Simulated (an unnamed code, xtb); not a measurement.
One start relaxed at several levels (xtb for GFN2-xTB, else the unnamed code in def2-TZVPD; the unnamed code runs restricted): [H6NSi2]− (intended: bonds 6 H–Si, 2 N–Si), torsions set: Si1-N2-Si3-H7 = 120 deg, H4-Si1-N2-Si3 = -60 deg.

```xyz
9

Si     0.5293     1.4621    -0.0415
N      0.4340    -0.0901     0.5580
Si    -0.4144    -1.4885     0.2380
H      0.9425     1.3931    -1.4751
H     -0.7357     2.2758    -0.0589
H      1.4990     2.4330     0.5682
H      0.3822    -2.7099    -0.1294
H     -1.2913    -1.2457    -0.9446
H     -1.3454    -2.0297     1.2854
```
Charge -1, spin multiplicity 1.

Saddle points are followed down their imaginary modes. Bonds are judged by distance (1.2 times the sum of covalent radii, 1.32 for bridging hydrogen, 1.5 where pieces are held stiffly; atoms across a flat four-ring of two O, N, S or halogen bridges, and doubly bridged s-block atoms, are not joined).

```csv
level,first stationary point,lowering from it (kcal/mol),final structure,point group,N–Si bonds (Å),Si–H bonds (Å),lowest mode (cm⁻¹),"rough cost (core-s, shared machine)"
GFN2-xTB,"first-order saddle, 77i cm⁻¹",0.3,same bonds,C2v,1.666,1.492 to 1.503,53,-
PBE,"first-order saddle, 87i cm⁻¹",0.5,same bonds,Cs,1.662,1.522 to 1.532,51,300
PBE0,(withheld),(withheld),same bonds,Cs,(withheld),(withheld),42,900
```

Q: Estimate the withheld PBE0 entries.

A: 
- PBE0, first stationary point: first-order saddle, 80i cm⁻¹
- PBE0, lowering from it (kcal/mol): 0.4
- PBE0, N–Si bonds (Å): 1.643
- PBE0, Si–H bonds (Å): 1.513 to 1.521
